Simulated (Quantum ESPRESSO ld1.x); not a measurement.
The radon ion Rn19+, 67 electrons, occupied as [Kr] 4d10 4f14 5s2 5p5. Calculated with ld1.x of Quantum ESPRESSO 7.5: scalar-relativistic Kohn-Sham, revPBE, spin-unpolarised, spherical densities, point nucleus.

Unscreened Slater integrals over Kohn-Sham orbitals (cm^-1).

\begin{tabular}{lr}
integral & value \\ \hline
F0(5p,5p) & 248160 \\
F2(5p,5p) & 134760 \\
F0(5p,5s) & 258590 \\
G1(5p,5s) & 174190 \\
F0(5p,4f) & 302510 \\
F2(5p,4f) & 99205 \\
G2(5p,4f) & 32573 \\
G4(5p,4f) & 29688 \\
F0(5p,4d) & 303060 \\
F2(5p,4d) & 99354 \\
G1(5p,4d) & 27997 \\
G3(5p,4d) & 28401 \\
F0(5s,5s) & 271210 \\
F0(5s,4f) & 324890 \\
G3(5s,4f) & 40027 \\
F0(5s,4d) & 325560 \\
G2(5s,4d) & 37477 \\
F0(4f,4f) & 501350 \\
F2(4f,4f) & 256910 \\
F4(4f,4f) & 165470 \\
F6(4f,4f) & 120350 \\
F0(4f,4d) & 497040 \\
F2(4f,4d) & 247550 \\
F4(4f,4d) & 160500 \\
G1(4f,4d) & 275250 \\
G3(4f,4d) & 181610 \\
G5(4f,4d) & 130970 \\
F0(4d,4d) & 499030 \\
F2(4d,4d) & 254610 \\
F4(4d,4d) & 171690 \\
\end{tabular}

Derived for the open shells (J is the average intra-shell exchange parameter used in DFT+U). 5p: J = F2/5 = 26950 cm^-1.

The run behind this took 0.72 s on one thread (processor not recorded).
